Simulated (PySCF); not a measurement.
Distorted geometries of Dy(CN)2

Dy(CN)2 (singlet in the valence; each metal's 4f electrons, 10 of them, lie in its core potential, out of spins and levels). PySCF 2.14.0, RKS B3LYP, Dy lcecp-0-SVP with ECP56, C def2-SVP, N def2-SVP; non-relativistic Hamiltonian with scalar-relativistic core potentials where named; density fitting; no spin-orbit coupling. Relaxed geometry:

```xyz
5

Dy   -0.6353   -0.1627    0.0000
C     0.2139    0.0548    2.3445
N     0.4170    0.1068    3.4945
C     0.2139    0.0548   -2.3445
N     0.4170    0.1068   -3.4945
```

**Question.** Order these distorted geometries by energy above the relaxed one, lowest first.
A.
```xyz
5

Dy   -0.5952   -0.1262    0.1653
C     0.1365    0.0447    2.2890
N     0.3039    0.0974    3.5752
C     0.3018    0.0238   -2.5296
N     0.4795    0.1207   -3.4998
```
B.
```xyz
5

Dy   -0.5748   -0.1861    0.0639
C     0.1586    0.1234    2.2514
N     0.5961    0.0609    3.5690
C    -0.0229    0.1415   -2.4927
N     0.4696    0.0209   -3.3916
```
C.
```xyz
5

Dy   -0.6652   -0.1511    0.0225
C     0.2158    0.0007    2.4137
N     0.4912    0.0645    3.4093
C     0.1584    0.1311   -2.3235
N     0.4263    0.1152   -3.5220
```

**Answer.** C (1.62 eV), B (3.56 eV), A (4.13 eV).

**Question.** Which forces (eV/Å) act in the one that lies 1.62 eV up?

**Answer.** 
```
Dy    0.11   0.02   0.31
C    -6.68  -1.53 -24.03
N     6.56   1.51  23.72
C     1.27  -0.09  -5.62
N    -1.27   0.08   5.62
```
Forces carry noise of the integration grid, about 0.01 to 0.03 eV/Å.

An lcecp potential fixes the number of 4f electrons, so in runs with it no electron can move into or out of that shell; real Dy(II) is rare or takes another configuration.

Run times: 4 timed runs behind this (inputs of 5 atoms) took 2.5 to 52 s of wall time each, on 2 threads of Arm Neoverse V1. The hosts were shared, so the times are rough.
